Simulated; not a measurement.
All-electron atom: Sm2+ in [Xe] 4f6. Method: scalar-relativistic Kohn-Sham, Wu-Cohen GGA, spin-polarised, spherical densities, finite nucleus; open shells are filled with parallel spins first (spin-orbit coupling, left out, can overturn this in heavy ions); Fermi nuclear charge, rms radius 5.0819 fm; computed with a radial shooting solver on a logarithmic mesh with Libxc functionals.

Unscreened Slater integrals over Kohn-Sham orbitals (hartree). They are taken over the spin-up orbitals.

\begin{tabular}{lr}
integral & value \\ \hline
F0(4f,4f) & 0.96712 \\
F2(4f,4f) & 0.44500 \\
F4(4f,4f) & 0.27639 \\
F6(4f,4f) & 0.19806 \\
F0(4f,5p) & 0.64900 \\
F2(4f,5p) & 0.23489 \\
G2(4f,5p) & 0.13566 \\
G4(4f,5p) & 0.10191 \\
F0(4f,5s) & 0.72803 \\
G3(4f,5s) & 0.15241 \\
F0(4f,4d) & 1.1196 \\
F2(4f,4d) & 0.52293 \\
F4(4f,4d) & 0.33088 \\
G1(4f,4d) & 0.61472 \\
G3(4f,4d) & 0.38284 \\
G5(4f,4d) & 0.26981 \\
F0(5p,5p) & 0.55099 \\
F2(5p,5p) & 0.29667 \\
F0(5p,5s) & 0.59029 \\
G1(5p,5s) & 0.39391 \\
F0(5p,4d) & 0.69135 \\
F2(5p,4d) & 0.19136 \\
G1(5p,4d) & 0.053194 \\
G3(5p,4d) & 0.051683 \\
F0(5s,5s) & 0.64197 \\
F0(5s,4d) & 0.78742 \\
G2(5s,4d) & 0.083666 \\
F0(4d,4d) & 1.3421 \\
F2(4d,4d) & 0.68207 \\
F4(4d,4d) & 0.45599 \\
\end{tabular}

Derived for the open shells (J is the average intra-shell exchange parameter used in DFT+U). 4f: F4/F2 = 0.621, F6/F2 = 0.445, J = (286 F2 + 195 F4 + 250 F6)/6435 = 0.03585 hartree.

Run time: the run behind this took 0.35 s of wall time on one thread (processor not recorded).
